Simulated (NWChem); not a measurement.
|  | SMILES | formula | geometry optimised at |
|---|---|---|---|
| A | [Ga]([NH2])([Cl])[Cl] | GaNH2Cl2 | PBE0/def2-SVP |
| B | [MgH][GeH3] | MgGeH4 | PBE0/def2-SVP |
| C | [GeH3][CdH] | CdGeH4 | PBE0/def2-SVP |
| D | NB(Cl)Cl | BNH2Cl2 | PBE0/def2-SVP |

Question: Rank by lowest singlet excitation energy, lowest first, as NWChem gives it at PBE0/def2-SVPD, TDA; def2 core potentials past Kr. Flexible species stand in one conformer each, which need not be the lowest.

Answer: B (4.67 eV), C (4.93 eV), A (5.46 eV), D (7.21 eV)
